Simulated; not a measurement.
Reactions of `F[SiH2][O][GeH2][Cl]`.

Isolated molecules relaxed with PBE0-D4/def2-TZVP; ΔE leaves out vibrations. CCSD(T)/CBS is the MP2 limit (def2-TZVPP, def2-QZVPP) plus CCSD(T) − MP2 in def2-TZVPP, frozen cores. This one scheme is used for every species, atoms too. No spin–orbit coupling; open shells (•) take unrestricted orbitals. Spin–orbit coupling would lower the free atoms: a little for Cl, F, O, Si; clearly for Ge. Bonds to Ge are less sure, by a few kJ/mol each and by 10 to 20 or more in all where they break to atoms, as the def2 sets lack core-valence functions. Scalar relativity is left out up to krypton. Each species was taken in one conformer, which may not be the lowest.

Order these by ΔE at CCSD(T)/CBS, lowest first. (Best estimate.)
A. `F[SiH2][O][GeH2][Cl]` → Cl• + F• + Ge• + 4 H• + O• + Si•
B. `F[SiH2][O][GeH2][Cl]` + `Cl[SiH2]S[SiH2]Cl` → `Cl[SiH2][S][GeH2][Cl]` + `F[SiH2]O[SiH2]Cl`
C. `F[SiH2][O][GeH2][Cl]` + H₂S → `[SH][GeH2][Cl]` + `O[SiH2]F`
D. `F[SiH2][O][GeH2][Cl]` + `OCB[SiH3]` → `[SiH3][BH][GeH2][Cl]` + `OCO[SiH2]F`
E. `F[SiH2][O][GeH2][Cl]` + H₂ → `F[SiH2][O][GeH3]` + HCl
F. `F[SiH2][O][GeH2][Cl]` + H₂ → `[Cl][GeH3]` + `O[SiH2]F`
G. `F[SiH2][O][GeH2][Cl]` → `[F][GeH]([Cl])[O][SiH3]`
H. `F[SiH2][O][GeH2][Cl]` → `[Cl][GeH]` + `O[SiH2]F`

B (-0.62 eV), C (0.00 eV), F (+0.32 eV), E (+0.64 eV), G (+0.90 eV), D (+1.03 eV), H (+1.67 eV), A (+31.87 eV).

Largest T1 diagnostic: 0.013, for `[Cl][GeH]`.

Wall-clock times of runs on species here (2 to 11 atoms): PBE0-D4/def2-TZVPP single point (16 runs), 0.05 to 15 s each on 2 to 4 threads, plus one NVIDIA H100 GPU for one of the runs; PBE0-D4/def2-TZVP vibrational analysis (13 runs), 0.15 s to 6.1 min each on 2 to 4 threads. They ran on various AMD EPYC, Arm Neoverse and Intel Xeon processors (where recorded). Some hosts and some GPUs were shared, and the program was a development build.
